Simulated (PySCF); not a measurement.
Zero-point energy (kcal/mol) of eight compounds of closed-shell metals: PBE-D3(BJ) beside B3LYP-D3(BJ), computed with PySCF for isolated molecules in the bases named; differences from unrounded values. The eight are the first of their class met in an unordered collection, after screening for sound electronic states; none was chosen by its value. Each level has its own optimised geometry.

```
molecule                                                                                                                                           basis  B3LYP-D3(BJ)  PBE-D3(BJ)  difference
----------------------------------------------------------------------------------------------------------------------------------------------  --------  ------------  ----------  ----------
C2H5AlO2, SMILES C=[CH][Al]([OH])[OH]                                                                                                           def2-SVP         43.13       42.00       -1.13
Ga(H)2(F)(AsH3) (AsFGaH₅), SMILES [AsH3].[GaH2][F] (of its parts, which are bonded in the computed structure), neutral, multiplicity 1          def2-SVP         24.89       24.27       -0.61
C₂H₅ClFGa, SMILES [CH2](C)[Ga]([Cl])[F]                                                                                                         def2-SVP         42.61         ___         ___
Al2(mu-NH2)2(H)4 (Al₂H₈N₂), SMILES [AlH2][NH2].[AlH2][NH2] (of the two monomers; the molecule is their bridged dimer), neutral, multiplicity 1  def2-SVP         52.54         ___         ___
GaH7OSi2, SMILES [OH][Ga]([SiH3])[SiH3]                                                                                                         def2-SVP         39.02       37.83       -1.19
Ga(H)(Me)2(OH2) (C₂H₉GaO), SMILES O.[GaH]([CH3])[CH3] (of its parts, which are bonded in the computed structure), neutral, multiplicity 1       def2-SVP         63.86       62.40       -1.46
Ga(Me)2(Cl) (C2H6ClGa), SMILES [CH3][Ga]([Cl])[CH3]                                                                                             def2-SVP         45.23         ___         ___
CH₄AlClSe, SMILES [Cl][Al]([SeH])[CH3]                                                                                                          def2-SVP         28.51       27.85       -0.66
```

Question: What belongs in the gaps? (The exact figures need the calculation; the answer reports its results.)

Answer: 
- C₂H₅ClFGa, SMILES [CH2](C)[Ga]([Cl])[F], PBE-D3(BJ): 41.56
- C₂H₅ClFGa, SMILES [CH2](C)[Ga]([Cl])[F], difference: -1.05
- Al2(mu-NH2)2(H)4 (Al₂H₈N₂), SMILES [AlH2][NH2].[AlH2][NH2] (of the two monomers; the molecule is their bridged dimer), neutral, multiplicity 1, PBE-D3(BJ): 51.08
- Al2(mu-NH2)2(H)4 (Al₂H₈N₂), SMILES [AlH2][NH2].[AlH2][NH2] (of the two monomers; the molecule is their bridged dimer), neutral, multiplicity 1, difference: -1.46
- Ga(Me)2(Cl) (C2H6ClGa), SMILES [CH3][Ga]([Cl])[CH3], PBE-D3(BJ): 44.16
- Ga(Me)2(Cl) (C2H6ClGa), SMILES [CH3][Ga]([Cl])[CH3], difference: -1.06

PBE-D3(BJ) lies below B3LYP-D3(BJ) in 8 and above it in 0 of the eight; the mean signed difference is -1.08 and the largest -1.46 kcal/mol.
